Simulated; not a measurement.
Reactions of CH$_{9}$BGeSi, SMILES `B[CH2][GeH2][SiH3]`.

Gas-phase electronic energies from the program, PBE0-D4/def2-TZVP geometries. CCSD(T)/CBS is the MP2 limit (def2-TZVPP, def2-QZVPP) plus CCSD(T) − MP2 in def2-TZVPP, frozen cores. This one scheme is used for every species. DFT in def2-TZVPP. B3LYP here is the variant with VWN-RPA as its local correlation; programs differ in this. For As, Ge, Se outer-core shells are correlated without core-valence functions, which leaves a few kJ/mol of doubt a bond. Scalar relativity is left out up to krypton. Each species was taken in one conformer, which may not be the lowest.

| reaction | HF/CBS(def2) (kJ/mol) | B3LYP-D4 (kJ/mol) |
| --- | --- | --- |
| `B[CH2][GeH2][SiH3]` + `[CH3][AlH2]` → `[CH3][AlH][SiH3]` + `B[CH2][GeH3]` | -3 | 10 |
| `B[CH2][GeH2][SiH3]` + `NCOCO` → `OCOC[SiH3]` + `B[CH2][GeH2][NH2]` | -34 | -23 |
| `B[CH2][GeH2][SiH3]` + `CO[AsH2]` → `CO[AsH][SiH3]` + `B[CH2][GeH3]` | -13 | 0 |
| `B[CH2][GeH2][SiH3]` + H₂S → `[SiH3][GeH2][CH2]S` + BH₃ | 68 | 83 |
| `B[CH2][GeH2][SiH3]` + `N[SiH](O)F` → `O[SiH](F)N[SiH3]` + `B[CH2][GeH3]` | -65 | -35 |
| `B[CH2][GeH2][SiH3]` + `O[SiH2][AlH2]` → `BCO[SiH2][AlH2]` + `[SiH3][GeH3]` | 79 | 96 |
| `B[CH2][GeH2][SiH3]` + `C#CO` → `C#C[O][GeH2][SiH3]` + `BC` | -65 | -43 |
| `B[CH2][GeH2][SiH3]` + `N#CO` → `BCOC#N` + `[SiH3][GeH3]` | 48 | 76 |
| `B[CH2][GeH2][SiH3]` + `ClB[SeH]` → `[SiH3][Se]BCl` + `B[CH2][GeH3]` | -60 | -38 |
| `B[CH2][GeH2][SiH3]` + `C=C[SiH](F)F` → `C=C[Si](F)(F)[SiH3]` + `B[CH2][GeH3]` | 16 | 22 |

(1) Give the CCSD(T)/CBS values in the same order. (An estimate is asked.)

Largest T1 diagnostic: 0.014, for `N#CO`.

Results:

(1) The program gave: 11, -25, 2, 85, -34, 113, -31, 90, -41, 29 kJ/mol.

Wall times of runs on species here (3 to 13 atoms): PBE0-D4/def2-TZVPP single point (26 runs), 0.25 to 8 s each on 2 to 4 threads, plus one NVIDIA H100 GPU for one of the runs; PBE0-D4/def2-TZVP vibrational analysis (18 runs), 2.9 s to 13 min each on 2 to 4 threads. They ran on various AMD EPYC and Arm Neoverse processors (where recorded). Some hosts and some GPUs were shared, so the times are rough. The program was a development build.
